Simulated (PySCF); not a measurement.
Geometries of 3 isomers of C2H8O2Si, from PBE0-D3(BJ)/def2-SVP geometry optimisation, gas phase in PySCF 2.14.0. One conformer each, no zero-point energy, no frequencies.

Problem. Which isomer lies lowest at this level?
A.
```xyz
13
angstrom
C      1.359   -0.972    0.337
O      0.712    0.174    0.803
Si    -0.357    1.090   -0.086
C     -2.024    0.286   -0.237
O     -0.583    2.512    0.730
H      0.665   -1.826    0.223
H      2.134   -1.269    1.061
H      1.854   -0.809   -0.639
H      0.268    1.314   -1.431
H     -1.954   -0.675   -0.770
H     -2.723    0.932   -0.791
H     -2.446    0.098    0.762
H      0.212    2.993    0.979
```
B.
```xyz
13
angstrom
C     -1.487    0.593    0.112
Si     0.099   -0.375   -0.122
C      1.596    0.715    0.027
O      0.133   -1.626    0.989
O      0.184   -1.064   -1.635
H     -1.531    1.075    1.102
H     -2.376   -0.050    0.007
H     -1.564    1.388   -0.647
H      1.623    1.455   -0.788
H      2.514    0.112   -0.031
H      1.602    1.259    0.985
H     -0.517   -1.584    1.694
H     -0.284   -1.899   -1.730
```
C.
```xyz
13
angstrom
C     -1.659    0.169   -0.846
O     -0.670   -0.814   -0.691
C     -0.231   -0.978    0.613
O      0.535    0.095    1.065
Si     1.845    0.664    0.184
H     -1.310    1.164   -0.520
H     -1.915    0.216   -1.913
H     -2.571   -0.085   -0.272
H      0.359   -1.912    0.615
H     -1.084   -1.081    1.311
H      2.638    1.494    1.132
H      1.415    1.511   -0.968
H      2.665   -0.480   -0.318
```

Solution. B. That is `C[Si](C)(O)O`, 21.7 kcal/mol below the next.

| SMILES | atoms numbered as above | E (Eh) | relative (kcal/mol) | relative (kJ/mol) | dipole (D) |
| --- | --- | --- | --- | --- | --- |
| C[Si](C)(O)O | [CH3:1][Si:2]([CH3:3])([OH:4])[OH:5] | -520.44451 | 0.0 | 0.0 | 2.16 |
| CO[Si@@H](C)O | [CH3:1][O:2][Si@@H:3]([CH3:4])[OH:5] | -520.40996 | 21.7 | 90.7 | 1.34 |
| COCO[SiH3] | [CH3:1][O:2][CH2:3][O:4][SiH3:5] | -520.33207 | 70.6 | 295.2 | 0.82 |

As drawn, the lowest has an O–H bond and an Si–C bond, which the highest lacks.

Timing: 3 timed runs behind this (PBE0-D3(BJ)/def2-SVP geometry optimisation; inputs of 13 atoms) needed 37 s to 2.4 min of wall time each, on one thread of various Arm Neoverse and Intel Xeon processors. The hosts were shared with other jobs, which can slow a run.
